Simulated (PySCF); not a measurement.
Someone meant to run HF/def2-SVP, IEF-PCM(water) (PySCF) on O3, singlet, at a GFN2-xTB geometry.

The PySCF input:
```python
from pyscf import gto, scf, solvent

mol = gto.M(
    atom='''
O    -0.06945708    1.07326302   -0.18881454
O     0.00362457   -0.00592030    0.40975419
O     0.06583251   -1.06734272   -0.22093965
''',
    basis='def2-svp',
    verbose=4,
)

mf = scf.RHF(mol)
mf = mf.PCM()
mf.with_solvent.method = 'IEF-PCM'
mf.with_solvent.eps = 1.78
mf.kernel()
```

What the program printed (banner, timings and long lists left out):

```
PySCF version 2.14.0

[INPUT] verbose = 4
[INPUT] num. atoms = 3
[INPUT] num. electrons = 24
[INPUT] charge = 0
[INPUT] spin (= nelec alpha-beta = 2S) = 0
[INPUT] symmetry False subgroup None
[INPUT] Mole.unit = angstrom
[INPUT] Symbol           X                Y                Z      unit          X                Y                Z       unit  Magmom
[INPUT]  1 O     -0.069457080000   1.073263020000  -0.188814540000 AA   -0.131254858612   2.028173167424  -0.356807768936 Bohr   0.0
[INPUT]  2 O      0.003624570000  -0.005920300000   0.409754190000 AA    0.006849444619  -0.011187745575   0.774323197493 Bohr   0.0
[INPUT]  3 O      0.065832510000  -1.067342720000  -0.220939650000 AA    0.124405413993  -2.016985421848  -0.417515428557 Bohr   0.0

nuclear repulsion = 70.5794798051943
number of shells = 18
number of NR pGTOs = 72
number of NR cGTOs = 42
basis = def2-svp
ecp = {}

******** <class 'pyscf.solvent._attach_solvent.PCMRHF'> ********
method = PCMRHF
initial guess = minao
damping factor = 0
level_shift factor = 0
DIIS = <class 'pyscf.scf.diis.CDIIS'>
diis_start_cycle = 1
diis_space = 8
diis_damp = 0
SCF conv_tol = 1e-09
SCF conv_tol_grad = None
SCF max_cycles = 50
direct_scf = True
direct_scf_tol = 1e-13
******** <class 'pyscf.solvent.pcm.PCM'> (In testing) ********

WARN: PCM is an experimental feature. It is still in testing.
Features and APIs may be changed in the future.

lebedev_order = 29 (302 grids per sphere)
eps = 1.78
frozen = False
Set gradient conv threshold to 3.16228e-05
Initial guess from minao.
PCM E_diel = -0.000104655779549381
Solvent Energy = -0.000104655779549381
init E= -224.581131797066
  HOMO = -0.319583547798676  LUMO = -0.162665488015271  gap/eV = 4.26996
PCM E_diel = -0.00389835874951426
Solvent Energy = -0.00389835874951426
cycle= 1 E= -223.919003780894  delta_E= 0.662  |g|= 0.909  |ddm|= 2.29
  HOMO = -0.502068702430742  LUMO = -0.1149702067431  gap/eV = 10.53349
PCM E_diel = -0.000268609009592812
Solvent Energy = -0.000268609009592812
cycle= 2 E= -223.968749376358  delta_E= -0.0497  |g|= 0.781  |ddm|= 0.949
  HOMO = -0.506449699068286  LUMO = -0.0466843676003572  gap/eV = 12.51085
PCM E_diel = -0.000974239511441582
Solvent Energy = -0.000974239511441582
cycle= 3 E= -224.068340784209  delta_E= -0.0996  |g|= 0.0633  |ddm|= 0.439
  HOMO = -0.487556824808935  LUMO = -0.0270730265119594  gap/eV = 12.53040
PCM E_diel = -0.000900840807175341
Solvent Energy = -0.000900840807175341
cycle= 4 E= -224.069721878561  delta_E= -0.00138  |g|= 0.0221  |ddm|= 0.0871
  HOMO = -0.492102251966388  LUMO = -0.0291963891325722  gap/eV = 12.59631
PCM E_diel = -0.00089461154464717
Solvent Energy = -0.00089461154464717
cycle= 5 E= -224.070003624851  delta_E= -0.000282  |g|= 0.00751  |ddm|= 0.0469
  HOMO = -0.491484091501599  LUMO = -0.0279036419738423  gap/eV = 12.61467
PCM E_diel = -0.000892015940884531
Solvent Energy = -0.000892015940884531
cycle= 6 E= -224.070046314366  delta_E= -4.27e-05  |g|= 0.00301  |ddm|= 0.0182
  HOMO = -0.49212501647173  LUMO = -0.0279024110904302  gap/eV = 12.63214
PCM E_diel = -0.000893559455575463
Solvent Energy = -0.000893559455575463
cycle= 7 E= -224.070054870017  delta_E= -8.56e-06  |g|= 0.00106  |ddm|= 0.00774
  HOMO = -0.492312893509562  LUMO = -0.0277767411406753  gap/eV = 12.64067
PCM E_diel = -0.000894923864502201
Solvent Energy = -0.000894923864502201
cycle= 8 E= -224.070055811309  delta_E= -9.41e-07  |g|= 0.000185  |ddm|= 0.00282
  HOMO = -0.492342318203342  LUMO = -0.027800389574546  gap/eV = 12.64083
PCM E_diel = -0.000895019624256765
Solvent Energy = -0.000895019624256765
cycle= 9 E= -224.070055824284  delta_E= -1.3e-08  |g|= 2.65e-05  |ddm|= 0.00027
  HOMO = -0.492343502987136  LUMO = -0.0277978735469526  gap/eV = 12.64093
PCM E_diel = -0.000895042880721182
Solvent Energy = -0.000895042880721182
cycle= 10 E= -224.070055824583  delta_E= -2.99e-10  |g|= 1.18e-05  |ddm|= 4.37e-05
  HOMO = -0.492343518738641  LUMO = -0.0277978889025876  gap/eV = 12.64093
PCM E_diel = -0.000895038714509073
Solvent Energy = -0.000895038714509073
Extra cycle  E= -224.070055824607  delta_E= -2.41e-11  |g|= 1.1e-05  |ddm|= 1.77e-05
converged SCF energy = -224.070055824607
```

Task: Why isn't this the intended calculation, and what should change?

Result: The optical dielectric constant of water was typed for the static one. The run ends without an error, but with the wrong result: -224.07006 Eh against -224.07194 Eh for the correct input (1.18 kcal/mol). Mend: 78.3553.
```diff
 mf.with_solvent.method = 'IEF-PCM'
-mf.with_solvent.eps = 1.78
+mf.with_solvent.eps = 78.3553
 mf.kernel()
```
